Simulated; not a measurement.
Values are calculated unless marked as measured or tabulated.
Species: Bk+. Configuration: [Rn] 5f9 6f1 (not the ground configuration). Level of theory: non-relativistic Kohn-Sham, LDA (Slater exchange, Perdew-Wang correlation), spin-polarised, spherical densities, point nucleus; open shells are filled with parallel spins first (spin-orbit coupling, left out, can overturn this in heavy ions); relativity is left out, which matters for an element this heavy (a radial shooting solver on a logarithmic mesh with Libxc functionals). Some entries of the table are withheld. Estimate them.

orbital,occ.,eigenvalue (hartree),<1/r> (bohr^-1)
1s down,1,-4118.736,96.40
1s up,1,-4118.736,96.40
2s up,1,-722.3326,22.91
2s down,1,-722.3291,22.91
2p up,3,-700.3131,22.97
2p down,3,-700.3110,22.97
3s up,1,-185.3321,9.064
3s down,1,-185.3022,9.064
3p up,3,-174.3956,9.035
3p down,3,-174.3676,9.035
3d up,5,-153.8938,8.994
3d down,5,-153.8722,8.994
4s up,1,-48.12408,4.146
4s down,1,-48.10722,4.147
4p up,3,-42.97800,4.075
4p down,3,-42.96052,4.076
4d up,5,-33.33735,3.934
4d down,5,-33.31804,3.935
4f up,7,-19.89129,3.718
4f down,7,-19.86503,3.719
5s up,1,-10.71012,1.960
5s down,1,-10.60971,1.964
5p up,3,-8.64849,1.871
5p down,3,-8.54483,1.875
5d up,5,-5.00495,1.671
5d down,5,-4.89570,1.675
6s up,1,-1.73645,(1)
6s down,1,-1.66856,(2)
6p up,3,-1.17045,0.7228
6p down,3,-1.11657,0.7091
5f up,7,(3),1.193
5f down,2,(4),1.178
6f up,1,-0.09499,0.1357
6f down,0,-0.08122,0.1291

Answer. 
(1) 6s up <1/r> (bohr^-1): 0.8207
(2) 6s down <1/r> (bohr^-1): 0.8091
(3) 5f up eigenvalue (hartree): -0.79368
(4) 5f down eigenvalue (hartree): -0.69107

Run time: the run behind this took 0.3 s of wall time on one thread (processor not recorded).
